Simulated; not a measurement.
Reactions of `CB(Cl)CF`.

Program: an electronic-structure code. Geometries: PBE0-D4/def2-TZVP. ΔE: electronic, gas phase. CCSD(T)/CBS is the MP2 limit (def2-TZVPP, def2-QZVPP) plus CCSD(T) − MP2 in def2-TZVPP, frozen cores. This one scheme is used for every species, atoms too. Functionals use def2-TZVPP. Open shells (•) are unrestricted, without spin–orbit coupling. Spin–orbit coupling would lower the free atoms: a little for B, C, Cl, F. Each species was taken in one conformer, which may not be the lowest.

```
                                                         reaction  B2PLYP (kJ/mol)  r2SCAN-D4 (kJ/mol)  PBE-D4 (kJ/mol)  CCSD(T)/CBS(def2) (kJ/mol)
                              `CB(Cl)CF` + H₂O → `OB(Cl)CF` + CH₄             -123                -120             -115                        -113
                    `CB(Cl)CF` + silanol → `FCB(Cl)O[SiH3]` + CH₄             -134                -132             -126                        -131
                                          `CB(Cl)CF` → `CB(F)CCl`              -76                 -71              -69                         -77
`CB(Cl)CF` + `F[SiH2]N[SiH2]Cl` → `CN([SiH2]F)[SiH2]Cl` + `FCBCl`              100                 104               98                          99
                         `CB(Cl)CF` → B• + 2 C• + Cl• + F• + 5 H•             3805                3870             3934                        3828
                                   `CB(Cl)CF` + H₂ → `CBCF` + HCl               81                  91               89                          84
                                          `CB(Cl)CF` → `BCC(F)Cl`              189                 193              190                         187
                              `CB(Cl)CF` + NH₃ → `NB(Cl)CF` + CH₄             -117                -114             -112                        -112
             `CB(Cl)CF` + `N=C=O` → `CB(Cl)N=C=O` + fluoromethane             -107                -102              -99                        -102
                                `CB(Cl)CF` + H₂ → `CB(C)Cl` + H–F             -117                -111             -111                        -125
```

Largest T1 diagnostic: 0.018, for `N=C=O`.

Wall times of runs on species here (2 to 13 atoms): PBE-D4/def2-TZVPP single point (21 runs), 0.1 to 6 s each on 2 to 4 threads, plus one NVIDIA H100 GPU for one of the runs; CCSD(T)/def2-QZVPP single point (8 runs), 0.15 to 28 s each on 2 threads; PBE0-D4/def2-TZVP relaxation (21 runs), 0.15 s to 2.9 min each on 2 to 4 threads, plus one NVIDIA H100 GPU for one of the runs; CCSD(T)/def2-TZVPP single point (21 runs), 0.1 s to 3.9 min each on 2 to 4 threads, plus one NVIDIA H100 GPU for one of the runs. They ran on various AMD EPYC, Arm Neoverse and Intel Xeon processors (where recorded). Some hosts and some GPUs were shared, so the times are rough. The program was a development build.
